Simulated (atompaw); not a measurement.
## PBE PAW (atompaw) dataset for berkelium (Bk), scalar-relativistic all-electron reference.

The input file (atompaw 4.2.0.5):

```
Bk 97
GGA-PBE scalarrelativistic loggrid 2001 logderivrange -7 5 301
7 7 6 5 0 0
7 0 0
7 1 0
6 2 0
5 3 9
0 0 0
c
c
c
c
c
v
v
c
c
c
c
v
v
c
c
c
v
c
v
3
3.00 2.25 2.90 2.25
n
n
y
3.35
n
y
-0.95
n
custom polynom gramschmidtortho sinc
4 -0.5 vpsmatchnc
2.30
3.00
1.95
3.00
2.75
3.00
1.15
1.15
PWSCFOUT
UPFDX 0.0125d0 UPFXMIN -7.d0 UPFZMESH 97.d0
END
```

Command:

```bash
atompaw < Bk.input > Bk.log
```

Resulting log (summary file):

```
Completed calculations for Bk (AE)

 Exchange-correlation type: GGA, Perdew-Burke-Ernzerhof

 Radial integration grid is logarithmic
 r0 =   7.1773326E-05 h =   6.9620126E-03   n =      2001 rmax =   8.0000000E+01

 Scalar relativistic calculation

 AEatom converged in  38 iterations
   nz     =  97.00
   delta  =       1.822655343759E-15

 All Electron Orbital energies:
  n  l      occupancy      energy
  1  0      2.0000000E+00 -9.7302086E+03
  2  0      2.0000000E+00 -1.8578503E+03
  3  0      2.0000000E+00 -4.7765651E+02
  4  0      2.0000000E+00 -1.2612948E+02
  5  0      2.0000000E+00 -2.9375663E+01
  6  0      2.0000000E+00 -5.0429967E+00
  7  0      0.0000000E+00 -1.1161529E+00
  2  1      6.0000000E+00 -1.5106127E+03
  3  1      6.0000000E+00 -3.8256902E+02
  4  1      6.0000000E+00 -9.5173957E+01
  5  1      6.0000000E+00 -1.9575082E+01
  6  1      6.0000000E+00 -2.7799983E+00
  7  1      0.0000000E+00 -7.2607484E-01
  3  2      1.0000000E+01 -3.0733560E+02
  4  2      1.0000000E+01 -6.6542659E+01
  5  2      1.0000000E+01 -9.9513149E+00
  6  2      0.0000000E+00 -9.6604393E-01
  4  3      1.4000000E+01 -3.7039859E+01
  5  3      9.0000000E+00 -1.2942640E+00

 Total energy
   Total                    :   -64153.52283125527174

 ---
 Completed calculations for Bk (SC)

 Exchange-correlation type: GGA, Perdew-Burke-Ernzerhof

 Radial integration grid is logarithmic
 r0 =   7.1773326E-05 h =   6.9620126E-03   n =      2001 rmax =   8.0000000E+01

 Scalar relativistic calculation

 SCatom converged in   3 iterations
   nz     =  97.00
   delta  =       7.975082648080E-17

 Valence Electron Orbital energies:
  n  l      occupancy      energy
   6  0      2.0000000E+00 -5.0429967E+00
   7  0      0.0000000E+00 -1.1161529E+00
   6  1      6.0000000E+00 -2.7799983E+00
   7  1      0.0000000E+00 -7.2607484E-01
   6  2      0.0000000E+00 -9.6604393E-01
   5  3      9.0000000E+00 -1.2942640E+00

 Total energy
   Total                    :   -64153.52283122274093
   Valence                  :    -1225.14961380979321

 PAW parameters:
       lmax =            3
         rc =    3.0128780282955314
        irc =         1530
   rc_shape =    2.2647070014892208
    rc_vloc =    2.9098015142165630
    rc_core =    2.2647070014892208
   Vloc: VPS match (norm-conservation) with l= 4;e=  -5.0000E-01
   Projector type: polynomial pseudization + Gram-Schmidt ortho.
   Sinc^2 compensation charge shape zeroed at   2.2647E+00

 Number of basis functions     8
 No.   n  nodes  l      Energy         Cp coeff         Occ
  1    6    5    0   -0.5042997E+01  0.1000000E+01  0.2000000E+01
  2    7    6    0   -0.1116153E+01  0.1102199E+01  0.0000000E+00
  3    6    4    1   -0.2779998E+01  0.1000000E+01  0.6000000E+01
  4    7    5    1   -0.7260748E+00  0.8609219E+00  0.0000000E+00
  5    6    3    2   -0.9660439E+00  0.1000000E+01  0.0000000E+00
  6  999    4    2    0.3350000E+01  0.2165672E+01  0.0000000E+00
  7    5    1    3   -0.1294264E+01  0.1000000E+01  0.9000000E+01
  8  999    2    3   -0.9500000E+00 -0.5591613E-03  0.0000000E+00

 Eigenvalues of overlap operator (in the basis of projectors):
    1        1.57630140E-01
    2        3.54992356E-01
    3        5.93138230E-01
    4        8.14489889E-01
    5        3.75371478E+00
    6        4.79063454E+01
    7        1.37225039E+02
    8        3.66296414E+02

 Orbital leakage outside PAW augmentation regions
   orb  is_core?  %out_of_sphere
   1 0    T           0.00
   2 0    T           0.00
   3 0    T          -0.00
   4 0    T          -0.00
   5 0    T           0.00
   6 0    F           0.18
   7 0    F          60.32
   2 1    T           0.00
   3 1    T          -0.00
   4 1    T           0.00
   5 1    T           0.00
   6 1    F           2.39
   7 1    F          86.11
   3 2    T           0.00
   4 2    T           0.00
   5 2    T           0.00
   6 2    F          33.07
   4 3    T           0.00
   5 3    F           1.50

 Summary of PAW energies
   Total valence energy     :  -1225.14961503556970
   Smooth energy            :     86.52343163569019
   One center               :  -1311.67304667125995
   Smooth kinetic           :    124.68559982716431
   Vloc energy              :    -29.40431553977560
   Smooth exch-corr         :    -23.41215087583828
   One-center xc            :  -1016.38092198584968
```

The run took about 20 s on one core of a shared server CPU.
